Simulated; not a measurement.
Correlation energies of `N[SiH2]C(O)=[Se]` by basis set

| atom | x (Å) | y (Å) | z (Å) |
| --- | --- | --- | --- |
| N1 | -0.3211 | 0.9515 | 1.5056 |
| Si2 | -0.4987 | -0.4364 | 0.5384 |
| C3 | 0.5278 | -0.1573 | -1.0371 |
| O4 | 0.8442 | -1.2668 | -1.6862 |
| Se5 | 0.9400 | 1.4643 | -1.6336 |
| H6 | -0.2867 | 1.8592 | 1.0683 |
| H7 | -0.6517 | 0.9853 | 2.4547 |
| H8 | -0.0045 | -1.6290 | 1.2716 |
| H9 | -1.8634 | -0.7475 | 0.0216 |
| H10 | 1.3141 | -1.0231 | -2.5032 |

Charge 0, multiplicity 1. Correlated methods include outer-core shells of Se, which these sets cover unevenly. Scalar relativity is left out up to krypton. Geometry: relaxed with PBE0-D4/def2-TZVP. It is one conformer, not always the lowest. Frozen core, restricted reference.

| basis | HF (Eh) | MP2 corr. | CCSD corr. | (T) | CCSD(T) total |
| --- | --- | --- | --- | --- | --- |
| def2-SVP | -2858.35232 | ? | ? | -0.02774 | ? |
| def2-TZVPP | ? | -1.00195 | ? | -0.04507 | ? |
| def2-QZVPP | -2859.02805 | -1.36009 | – | – | – |

(1) Fill in the withheld values. (Estimate.)

Results:

(1) The calculation gave: def2-SVP MP2 corr.: -0.81818; def2-SVP CCSD corr.: -0.85094; def2-SVP CCSD(T) total: -2859.23100; def2-TZVPP HF (Eh): -2858.96361; def2-TZVPP CCSD corr.: -1.02799; def2-TZVPP CCSD(T) total: -2860.03667.

Wall times of runs on this molecule (10 atoms): PBE0-D4/def2-SVP single point, 1.4 s; PBE0-D4/def2-TZVPP single point, 3.9 s; PBE0-D4/def2-QZVPP single point, 12 s; MP2/def2-QZVPP single point, 33 s; PBE0-D4/def2-TZVP vibrational analysis, 3 min; CCSD(T)/def2-TZVPP single point, 4.1 min. They ran on 4 threads of Arm Neoverse V1. The hosts were shared, so the times are rough. The program was a development build.
